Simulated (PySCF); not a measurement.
Geometries of 3 isomers of C5H7BO2, from PBE0-D3(BJ)/def2-SVP geometry optimisation, gas phase (PySCF 2.14.0). One conformer each, no zero-point energy, no frequencies.

Task: Which is lowest in electronic energy at this level?
A.
```xyz
15
angstrom
C      2.238   -0.627    0.112
C      1.405    0.522   -0.258
C      1.261    1.770   -0.700
C      0.080    1.040   -0.375
C     -1.249    0.850   -0.242
B     -1.778   -0.499    0.270
O     -3.115   -0.790    0.421
O     -0.896   -1.499    0.608
H      1.915   -1.506   -0.465
H      3.308   -0.441   -0.047
H      2.051   -0.879    1.167
H      1.727    2.688   -1.053
H     -1.909    1.683   -0.512
H     -3.675   -0.053    0.163
H     -1.380   -2.277    0.903
```
B.
```xyz
15
angstrom
O      2.625    0.993   -0.058
B      1.770   -0.073    0.015
O      2.313   -1.319    0.103
C      0.220    0.058    0.001
C     -0.530    1.195   -0.008
C     -1.950    0.872   -0.015
C     -2.087   -0.474   -0.009
C     -0.735   -1.101    0.006
H      2.168    1.835   -0.135
H      3.276   -1.280    0.102
H     -0.147    2.220   -0.005
H     -2.759    1.605   -0.024
H     -3.026   -1.030   -0.013
H     -0.582   -1.743    0.894
H     -0.571   -1.771   -0.858
```
C.
```xyz
15
angstrom
C     -3.397    1.799    0.274
C     -2.097    1.166    0.162
C     -1.007    0.632    0.071
B      0.360   -0.031   -0.036
O      0.908   -0.442   -1.218
C      2.179   -1.003   -0.947
C      2.350   -0.892    0.584
O      1.162   -0.272    1.043
H     -3.421    2.746   -0.288
H     -4.186    1.148   -0.134
H     -3.646    2.020    1.323
H      2.952   -0.444   -1.500
H      2.203   -2.047   -1.299
H      2.460   -1.875    1.069
H      3.218   -0.276    0.870
```

Result: B. That is `OB(O)C1=CC=CC1`, 35.0 kcal/mol below the next.

```tsv
SMILES	atoms numbered as above	E (Eh)	relative (kcal/mol)	relative (kJ/mol)	dipole (D)
OB(O)C1=CC=CC1	[OH:1][B:2]([OH:3])[C:4]1=[CH:5][CH:6]=[CH:7][CH2:8]1	-369.44947	0.0	0.0	0.88
CC#CB1OCCO1	[CH3:1][C:2]#[C:3][B:4]1[O:5][CH2:6][CH2:7][O:8]1	-369.39366	35.0	146.5	0.72
CC1=CC/1=C/B(O)O	[CH3:1][C:2]1=[CH:3][C:4]/1=[CH:5]/[B:6]([OH:7])[OH:8]	-369.38034	43.4	181.5	1.97
```

As drawn, the highest has a three-membered ring, which the lowest lacks.

Timing: 3 timed runs behind this (PBE0-D3(BJ)/def2-SVP geometry optimisation; inputs of 15 atoms) needed 90 s to 2 min of wall time each, on one thread of Arm Neoverse N1 or Intel Xeon Platinum 8259CL. The hosts were shared, so the times are rough.
